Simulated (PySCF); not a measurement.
In(H)(F)2(HOMe) (CH5F2InO), SMILES OC.[F][InH][F] (of its parts, which are bonded in the computed structure), neutral, multiplicity 1. Atoms are numbered in the order given.

```xyz
10

In    -0.6066     0.3275     0.0236
H     -2.2289     0.2341     0.4892
F      0.8451     1.2919     0.9416
F      0.0565     0.0711    -1.8501
C      1.8792    -1.6046     0.7540
O      0.6497    -1.5869     0.0085
H      2.5822    -2.3119     0.2894
H      1.6374    -1.9576     1.7649
H      2.3135    -0.5955     0.8177
H      0.8313    -1.3596    -0.9338
```

Geometry optimised at r2SCAN-D4/def2-SVP. The structure was generated by enumeration; whether it is a known compound was not checked. The def2 effective core potentials stand for the cores of In; spin–orbit coupling is left out.

Calculation: M06-2X/def2-TZVP in PySCF.

ESP charges are fitted to the potential on shells at 1.4 to 2.0 van der Waals radii. Atomic charges (e):

| atom | ESP fit | Mulliken | Löwdin |
|---|---|---|---|
| In1 | … | 1.09 | 0.45 |
| H2 | … | -0.04 | -0.08 |
| F3 | -0.51 | -0.57 | -0.31 |
| F4 | -0.55 | -0.60 | -0.34 |
| C5 | -0.09 | -0.25 | -0.33 |
| O6 | … | -0.50 | 0.03 |
| H7 | 0.10 | 0.15 | 0.11 |
| H8 | 0.13 | 0.15 | 0.12 |
| H9 | 0.10 | 0.19 | 0.12 |
| H10 | 0.45 | 0.39 | 0.22 |

Task: Fill in the missing entries. (The exact figures need the calculation; the answer reports its results.)

Result: 
- In1, ESP fit: 1.10
- H2, ESP fit: -0.20
- O6, ESP fit: -0.54
